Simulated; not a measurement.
Reactions of `C=C[Si](N)(Cl)O[SiH3]`.

Isolated molecules relaxed with PBE0-D4/def2-TZVP; ΔE leaves out vibrations. CBS: MP2 limit from def2 TZ/QZ plus the TZ coupled-cluster correction, frozen cores. This one scheme is used for every species, atoms too. DFT in def2-TZVPP. Open shells (•) are unrestricted, without spin–orbit coupling. Spin–orbit coupling would lower the free atoms: a little for C, Cl, O, Si. Elements past krypton have def2 core potentials. For In outer-core shells are correlated without core-valence functions, so the limit isn't a true one: a few kJ/mol of doubt a bond, and 10 to 20 or more in all where bonds break to atoms. Each species was taken in one conformer, which may not be the lowest.

| reaction | r2SCAN-D4 (kJ/mol) | MP2/CBS(def2) (kJ/mol) | PBE-D4 (kJ/mol) | CCSD(T)/CBS(def2) (kJ/mol) |
| --- | --- | --- | --- | --- |
| `C=C[Si](N)(Cl)O[SiH3]` + CH₃OH → `C=C[Si](N)(Cl)OC` + silanol | 17 | 18 | 15 | 19 |
| `C=C[Si](N)(Cl)O[SiH3]` + NH₃ → `C=C[Si](N)(N)Cl` + silanol | 62 | 62 | 56 | 63 |
| `C=C[Si](N)(Cl)O[SiH3]` + H₂ → `N[SiH](Cl)O[SiH3]` + ethylene | -5 | -1 | -4 | -8 |
| `C=C[Si](N)(Cl)O[SiH3]` → 2 C• + Cl• + 8 H• + N• + O• + 2 Si• | 5728 | 5838 | 5786 | 5740 |
| `C=C[Si](N)(Cl)O[SiH3]` + `[CH3][AlH][OH]` → `[CH3][AlH][O][SiH3]` + `C=C[Si](N)(O)Cl` | -2 | 1 | 0 | 0 |
| `C=C[Si](N)(Cl)O[SiH3]` + `[OH][AlH][AlH2]` → `C=C[Si](O)(Cl)O[SiH3]` + `[NH2][AlH][AlH2]` | -5 | 0 | -3 | -3 |
| `C=C[Si](N)(Cl)O[SiH3]` + `[OH][In]([SH])[Cl]` → `[SiH3][O][In]([SH])[Cl]` + `C=C[Si](N)(O)Cl` | 9 | 7 | 11 | 6 |
| `C=C[Si](N)(Cl)O[SiH3]` + H–F → `C=C[Si](N)(F)O[SiH3]` + HCl | -47 | -36 | -37 | -44 |
| `C=C[Si](N)(Cl)O[SiH3]` + `O[SiH2][SiH3]` → `C=CO[SiH2][SiH3]` + `N[SiH](Cl)O[SiH3]` | 67 | 80 | 65 | 76 |
| `C=C[Si](N)(Cl)O[SiH3]` + H–F → `C=CF` + `N[SiH](Cl)O[SiH3]` | 70 | 99 | 71 | 89 |

Largest T1 diagnostic: 0.015, for `[OH][In]([SH])[Cl]`.

Wall-clock times of runs on species here (2 to 15 atoms): PBE-D4/def2-TZVPP single point (23 runs), 0.1 to 7.5 s each on 2 to 4 threads, plus one NVIDIA H100 GPU for 7 of the runs; PBE0-D4/def2-TZVP vibrational analysis (15 runs), 0.15 s to 3.8 min each on 2 to 4 threads, plus one NVIDIA H100 GPU for one of the runs. They ran on various AMD EPYC and Arm Neoverse processors (where recorded). Some hosts and some GPUs were shared, so the times are rough. The program was a development build.
